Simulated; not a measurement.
Reactions of `C[Se][In]([F])[F]`.

Program: an electronic-structure code. Geometries: PBE0-D4/def2-TZVP. ΔE: electronic, gas phase. CCSD(T)/CBS adds triple-zeta CCSD(T) − MP2 to the extrapolated MP2 energy (def2 sets, frozen cores). This one scheme is used for every species. Functionals use def2-TZVPP. B3LYP here is the variant with VWN-RPA as its local correlation; programs differ in this. Elements past krypton have def2 core potentials. For Hf, I, In, Se outer-core shells are correlated without core-valence functions, which leaves a few kJ/mol of doubt a bond. Scalar relativity is left out up to krypton. Each species was taken in one conformer, which may not be the lowest.

```
                                                                                           reaction  CCSD/CBS(def2) (eV)  ωB97M-V (eV)  B2PLYP (eV)  B3LYP-D4 (eV)
                            `C[Se][In]([F])[F]` + `[SiH3][SeH]` → `C[Se][Se][SiH3]` + `[F][InH][F]`                 0.87          0.78         0.84           0.76
                                      `C[Se][In]([F])[F]` + CH₃NH₂ → `C[NH][In]([F])[F]` + `C[SeH]`                 1.09          1.09         1.08           1.13
                                     `C[Se][In]([F])[F]` + `ClBCl` → `C[Se]B(Cl)Cl` + `[F][InH][F]`                 0.33          0.25         0.33           0.31
                                           `C[Se][In]([F])[F]` + CH₃NH₂ → `C[Se]CN` + `[F][InH][F]`                 1.34          1.23         1.29           1.27
                               `C[Se][In]([F])[F]` + `COB(O)OC` → `COB(OC)OC` + `[F][In]([F])[SeH]`                 0.48          0.44         0.47           0.45
                                            `C[Se][In]([F])[F]` + HI → `[F][In]([F])[I]` + `C[SeH]`                -0.30         -0.28        -0.28          -0.24
                                        `C[Se][In]([F])[F]` + H₂Se → `[F][In]([F])[SeH]` + `C[SeH]`                -0.01         -0.02        -0.02           0.01
                        `C[Se][In]([F])[F]` + `ClB(Cl)[SeH]` → `C[Se]B(Cl)Cl` + `[F][In]([F])[SeH]`                -0.11         -0.12        -0.11          -0.10
`C[Se][In]([F])[F]` + `[OH][Hf]([Cl])([Cl])[Cl]` → `C[O][Hf]([Cl])([Cl])[Cl]` + `[F][In]([F])[SeH]`                 0.36          0.33         0.29           0.30
                                        `C[Se][In]([F])[F]` + CH₃OH → `C[O][In]([F])[F]` + `C[SeH]`                 1.08          1.07         1.03           1.08
```

(1) Give the CCSD(T)/CBS values in the same order. (Estimate.)

Largest T1 diagnostic: 0.017, for `C[O][In]([F])[F]`.

Answers

(1) The program gave: 0.85, 1.08, 0.30, 1.31, 0.50, -0.28, 0.00, -0.12, 0.36, 1.06 eV.

Wall-clock times of runs on species here (2 to 16 atoms): PBE0-D4/def2-TZVPP single point (21 runs), 0.35 to 13 s each on 2 to 4 threads, plus one NVIDIA H100 GPU for one of the runs; B97M-V/def2-TZVPP single point (20 runs), 0.9 to 28 s each on 2 to 4 threads, plus one NVIDIA H100 GPU for one of the runs; CCSD(T)/def2-TZVPP single point (21 runs), 0.8 s to 4.8 min each on 2 to 4 threads, plus one NVIDIA H100 GPU for 3 of the runs; PBE0-D4/def2-TZVP vibrational analysis (19 runs), 3.6 s to 3.2 min each on 2 to 4 threads, plus one NVIDIA H100 GPU for one of the runs. They ran on various AMD EPYC, Arm Neoverse and Intel Xeon processors (where recorded). Some hosts and some GPUs were shared, so the times are rough. The program was a development build.
